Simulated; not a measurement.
Reactions of CH$_{6}$BNTe, SMILES `BNC[TeH]`.

Isolated molecules relaxed with PBE0-D4/def2-TZVP; ΔE leaves out vibrations. CCSD(T)/CBS is the MP2 limit (def2-TZVPP, def2-QZVPP) plus CCSD(T) − MP2 in def2-TZVPP, frozen cores. This one scheme is used for every species. DFT in def2-TZVPP. Elements past krypton have def2 core potentials. For As, Ga, Ge, Te outer-core shells are correlated without core-valence functions, which leaves a few kJ/mol of doubt a bond. Scalar relativity is left out up to krypton. One conformer a species, not always the lowest.

| reaction | CCSD/CBS(def2) (kcal/mol) | B2PLYP (kcal/mol) | ωB97X-V (kcal/mol) | PBE-D4 (kcal/mol) | CCSD(T)/CBS(def2) (kcal/mol) |
| --- | --- | --- | --- | --- | --- |
| `BNC[TeH]` + `CNBN` → `BNBNC` + `NC[TeH]` | 9.1 | 10.2 | 9.5 | 10.4 | 9.2 |
| `BNC[TeH]` + `N=C(O)[SiH3]` → `B/N=C(/O)[SiH3]` + `NC[TeH]` | 12.6 | 11.4 | 12.1 | 10.0 | 12.7 |
| `BNC[TeH]` + `N[SiH2]CF` → `N[SiH2]C(F)[TeH]` + `BNC` | -2.5 | -1.9 | -2.5 | -3.5 | -3.0 |
| `BNC[TeH]` + `[CH3][AlH2]` → `[AlH2][CH2]C[TeH]` + `BN` | -4.0 | -2.9 | -3.1 | -2.5 | -3.9 |
| `BNC[TeH]` + `O=[C](O)[GeH3]` → `BO[C](=O)[GeH3]` + `NC[TeH]` | 11.9 | 13.0 | 12.5 | 15.6 | 12.5 |
| `BNC[TeH]` + `[OH][GaH2]` → `[BH2][GaH][OH]` + `NC[TeH]` | 41.2 | 43.9 | 42.4 | 43.1 | 41.9 |
| `BNC[TeH]` + `N[AsH2]` → `N[AsH][TeH]` + `BNC` | -23.6 | -24.5 | -23.4 | -25.5 | -23.5 |
| `BNC[TeH]` + CH₃SH → `SC[TeH]` + `BNC` | 0.9 | 1.4 | 1.1 | 1.5 | 1.0 |
| `BNC[TeH]` + `C[SiH](O)F` → `C[Si](O)(F)[TeH]` + `BNC` | -23.0 | -22.3 | -23.6 | -23.8 | -22.7 |
| `BNC[TeH]` + `BO` → `OB[TeH]` + `BNC` | -19.9 | -20.1 | -20.3 | -20.8 | -19.7 |

Largest T1 diagnostic: 0.015, for `B/N=C(/O)[SiH3]`.

Wall-clock times of runs on species here (5 to 13 atoms): PBE-D4/def2-TZVPP single point (24 runs), 0.4 to 12 s each; PBE0-D4/def2-TZVP vibrational analysis (21 runs), 7.5 s to 2.6 min each. They ran on 2 to 4 threads of various AMD EPYC, Arm Neoverse and Intel Xeon processors (where recorded). Some hosts were shared, so the times are rough. The program was a development build.
